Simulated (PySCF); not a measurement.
# Diatomics of At with the third period

CCSD(T) with double-zeta basis sets in PySCF, for the lowest determinant that a PBE0 search found; no spin–orbit coupling. De refers to high-spin ground-configuration atoms.

```json
{"M": "Na", "basis": "def2-SVP", "reference, frozen orbitals": "RHF, 5", "state (unpaired electrons)": "singlet (closed shell)", "Re (Å)": "2.842", "ωe (cm⁻¹)": "231", "De (eV)": "2.87"}
{"M": "Mg", "basis": "def2-SVP", "reference, frozen orbitals": "UHF, 5", "state (unpaired electrons)": "doublet (σ ↑)", "Re (Å)": "2.719", "ωe (cm⁻¹)": "284", "De (eV)": "1.75"}
{"M": "Al", "basis": "def2-SVP", "reference, frozen orbitals": "RHF, 9", "state (unpaired electrons)": "singlet (closed shell)", "Re (Å)": "2.648", "ωe (cm⁻¹)": "295", "De (eV)": "3.43"}
{"M": "Si", "basis": "cc-pV(D+d)Z/cc-pVDZ-PP", "reference, frozen orbitals": "UHF, 9", "state (unpaired electrons)": "doublet (π ↑)", "Re (Å)": "2.579", "ωe (cm⁻¹)": "324", "De (eV)": "2.53"}
{"M": "P", "basis": "def2-SVP", "reference, frozen orbitals": "UHF, 9", "state (unpaired electrons)": "triplet (π ↑↑)", "Re (Å)": "2.556", "ωe (cm⁻¹)": "306", "De (eV)": "1.54"}
{"M": "Cl", "basis": "def2-SVP", "reference, frozen orbitals": "RHF, 9", "state (unpaired electrons)": "singlet (closed shell)", "Re (Å)": "2.498", "ωe (cm⁻¹)": "329", "De (eV)": "1.69"}
```

**Question.** By what factor does the well depth vary along the series?

**Answer.** At CCSD(T) it runs from 1.54 eV (PAt) to 3.43 eV (AlAt), a factor of 2.23.

The rows differ in basis set, which adds steps of its own.

The state changes along the series, so neighbouring rows are not always alike in their bonding.

Correlated steps freeze the inner cores (5 to 9 orbitals); shallow outer-core shells are correlated. Correlated levels converge slowly with the basis: in double zeta they bind strong bonds too weakly, by up to about 1 eV, and carry superposition errors of some tenths. These are scalar-relativistic numbers at best; spin–orbit coupling would shift them, the dissociation energy most. Where the molecule has an RHF reference, its open-shell atoms are computed with UHF. States were picked by a PBE0 search and need not be the measured ground states.
